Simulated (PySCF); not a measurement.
Isomers of C3H6OSi, one GFN2-xTB conformer each. Single-point energies are computed at PBE0/pcSseg-1 (PySCF, gas phase, no added dispersion term), electronic only.

```
        SMILES  GFN2-xTB relative energy (kcal/mol)
 C1=CO[SiH2]C1                                  0.0
   CC#C[SiH2]O                                 21.3
   C#CC[SiH2]O                                 29.1
 C[Si@H]1C=CO1                                 33.9
 CC1=CO[SiH2]1                                 24.4
O[Si@@H]1C=CC1                                 27.9
 O=C1CC[SiH2]1                                 44.7
```

Conformers: `[CH3:1][C:2]#[C:3][SiH2:4][OH:5]` with C3–Si4–O5–H 55°; `[CH:1]#[C:2][CH2:3][SiH2:4][OH:5]` with C2–C3–Si4–O5 -53°, C3–Si4–O5–H 45°; `[OH:1][Si@@H:2]1[CH:3]=[CH:4][CH2:5]1` with H–O1–Si2–C3 41°.

Task: What does PBE0/pcSseg-1 give for the same structures?

Result: 
| SMILES | PBE0/pcSseg-1 E (Eh) | PBE0/pcSseg-1 (kcal/mol) | GFN2-xTB (kcal/mol) | point group |
| --- | --- | --- | --- | --- |
| C1=CO[SiH2]C1 | -482.27185 | 0.0 | 0.0 | Cs |
| O[Si@@H]1C=CC1 | -482.26652 | 3.3 | 27.9 | – |
| C[Si@H]1C=CO1 | -482.25589 | 10.0 | 33.9 | C1 |
| CC#C[SiH2]O | -482.25031 | 13.5 | 21.3 | – |
| CC1=CO[SiH2]1 | -482.23926 | 20.5 | 24.4 | Cs |
| C#CC[SiH2]O | -482.23348 | 24.1 | 29.1 | C1 |
| O=C1CC[SiH2]1 | -482.22906 | 26.8 | 44.7 | Cs |

Both levels put the same isomer lowest; measured from each level's own lowest isomer, the values differ by up to 24.6 kcal/mol (O[Si@@H]1C=CC1: 27.9 against 3.3). As drawn, the lowest has an Si–O bond and a C=C bond outside aromatic rings, which the highest lacks; the highest has a four-membered ring and a C=O bond, which the lowest lacks.

Task: Which frontier levels, dipoles and rotational constants go with these structures?

Result: 
```
        SMILES  HOMO (eV, PBE0/pcSseg-1)  LUMO (eV)  dipole (D)      A, B, C (MHz)
 C1=CO[SiH2]C1                     -6.50       0.43        1.32   6910, 4909, 3027
O[Si@@H]1C=CC1                     -7.63      -0.24        1.47   8617, 3238, 2785
 C[Si@H]1C=CO1                     -6.60       0.20        1.56   8760, 3310, 2919
   CC#C[SiH2]O                     -7.71      -0.10        2.51  15196, 1535, 1434
 CC1=CO[SiH2]1                     -6.38      -0.30        1.62   8053, 3466, 2536
   C#CC[SiH2]O                     -7.57       0.57        0.89   7636, 2484, 2041
 O=C1CC[SiH2]1                     -6.65      -1.37        2.80   6206, 3873, 2529
```

Time and hardware: 7 timed runs behind this (PBE0/pcSseg-1 NMR shielding; inputs of 11 atoms) took 10 to 24 s of wall time each (median 13 s), on one thread of Arm Neoverse N1 or Arm Neoverse V1. The hosts were shared, so the times are rough.
